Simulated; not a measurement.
Results of a calculation; reference values are marked as such.
All-electron atom: the uranium ion U73+ in [Ar] 3d1. Level of theory: scalar-relativistic Kohn-Sham, exchange-only LDA, spin-polarised, spherical densities, point nucleus; open shells are filled with parallel spins first (spin-orbit coupling, left out, can overturn this in heavy ions) (a radial shooting solver on a logarithmic mesh with Libxc functionals).

Unscreened Slater integrals over Kohn-Sham orbitals (cm^-1). They are taken over the spin-up orbitals.

integral     value
F0(3d,3d)  1565400
F2(3d,3d)   811890
F4(3d,3d)   525930
F0(3d,3p)  1453400
F2(3d,3p)   695740
G1(3d,3p)   733840
G3(3d,3p)   494510
F0(3d,3s)  1463800
G2(3d,3s)   598580
F0(3d,2p)  1974700
F2(3d,2p)   606980
G1(3d,2p)   577880
G3(3d,2p)   332870
F0(3p,3p)  1390900
F2(3p,3p)   691150
F0(3p,3s)  1396400
G1(3p,3s)   908160
F0(3p,2p)  1844900
F2(3p,2p)   476840
G0(3p,2p)   193670
G2(3p,2p)   214070
F0(3s,3s)  1405300
F0(3s,2p)  1833400
G1(3s,2p)   195450
F0(2p,2p)  3780100
F2(2p,2p)  1775700

Derived for the open shells (J is the average intra-shell exchange parameter used in DFT+U). 3d: Racah B = F2/49 - 5 F4/441 = 10610 cm^-1, C = 35 F4/441 = 41740 cm^-1, C/B = 3.94, F4/F2 = 0.648, J = (F2 + F4)/14 = 95560 cm^-1.

Run time: the run behind this needed 0.21 s of wall time on one thread (processor not recorded).
